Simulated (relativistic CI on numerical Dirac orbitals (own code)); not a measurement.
Radial Dirac CI calculation of Bh.

Command:

```sh
python run_levels.py task.json out
```

Input:

```
atom Bh  Z=107  charge=0  electrons=107
nucleus A=270  rms_radius_fm=5.9733
hamiltonian dirac-coulomb  breit=on  qed=on  c_scale=1
orbitals kli  potential=per-configuration
slater_scale 1
correlation none
mixing on
grid step=0.0125 r_max=323.6
scf mixing=0.4 start=thomas-fermi max_iterations=150 tolerance=2e-08 node_fill=0.05
configurations
  [Rn] 5f14 6d5 7s2
  [Rn] 5f14 6d6 7s
end
```

Output:

```
SCF 1: [Rn] 5f14 6d5 7s2
 iter      energy (Ha)   residual   last orbital (Ha)
    1    -41764.053882   1.30e+00     -0.28394
    2    -41768.504818   6.33e-01     -0.31483
    3    -41769.613535   2.82e-01     -0.38255
    4    -41769.834052   4.28e-02     -0.40689
    5    -41769.846498   6.42e-03     -0.40917
    6    -41769.847856   1.30e-03     -0.40980
    7    -41769.848147   3.49e-04     -0.40994
    8    -41769.848218   2.84e-05     -0.40981
    9    -41769.848224   3.52e-05     -0.40980
   10    -41769.848228   1.38e-06     -0.40982
   11    -41769.848228   7.75e-08     -0.40982
   12    -41769.848228   1.74e-08     -0.40982
SCF 2: [Rn] 5f14 6d6 7s
 iter      energy (Ha)   residual   last orbital (Ha)
    1    -41763.844587   1.30e+00     -0.28394
    2    -41768.373656   6.29e-01     -0.29245
    3    -41769.446074   3.20e-01     -0.35811
    4    -41769.730398   4.98e-02     -0.37759
    5    -41769.745560   7.41e-03     -0.37872
    6    -41769.747190   1.24e-03     -0.37888
    7    -41769.747508   3.76e-04     -0.37889
    8    -41769.747536   7.21e-05     -0.37869
    9    -41769.747539   3.34e-05     -0.37864
   10    -41769.747543   6.85e-07     -0.37866
   11    -41769.747543   8.07e-08     -0.37866
   12    -41769.747543   8.26e-09     -0.37866
orbital energies (Ha): 5f5/2 -1.5387  5f7/2 -1.3912  6s -3.6919  6p1/2 -2.5465  6p3/2 -1.5329  6d3/2 -0.3410  6d5/2 -0.2816  7s -0.4098
configuration averages (Ha): Dirac-Coulomb, Breit, QED
  6d5 7s2                     -41769.848228   66.448485   47.848697
  6d6 7s                      -41769.747543   66.447563   47.847189
levels: no., configuration, term, J, E (cm-1), weight
   1 6d5 7s2                6S   5/2              0.0  0.76
   2 6d5 7s2                4G   5/2          10723.6  0.20
   3 6d5 7s2                4D   3/2          14510.6  0.42
   4 6d5 7s2                4G   7/2          15427.9  0.52
   5 6d5 7s2                4G   5/2          16100.7  0.43
   6 6d5 7s2                4P   1/2          17020.5  0.52
   7 6d5 7s2                4G   11/2         17271.4  0.73
   8 6d5 7s2                4G   9/2          17890.4  0.76
   9 6d5 7s2                4D   7/2          20190.7  0.54
  10 6d6 7s                 6D   9/2          20601.7  0.83
  11 6d5 7s2                2D   5/2          22170.6  0.28
  12 6d5 7s2                4D   1/2          23170.8  0.61
  13 6d5 7s2                2F   7/2          23412.1  0.39
  14 6d6 7s                 6D   7/2          24725.1  0.85
lowest total energy -41655.706545 Ha
end: converged
```

Against the reference input this run has: start potential thomas-fermi. The reference run ends at -41655.706545 Ha with Breit and QED terms. The change (start potential thomas-fermi) leaves the energy and the levels as they were.

With so few configurations and no correlation, terms lie too far apart (by 10 to 50 % or more near neutrality), their order can be wrong, and levels of other configurations are missing. Terms and fine structure of an open d or f shell near neutrality can be off by tens of per cent either way.
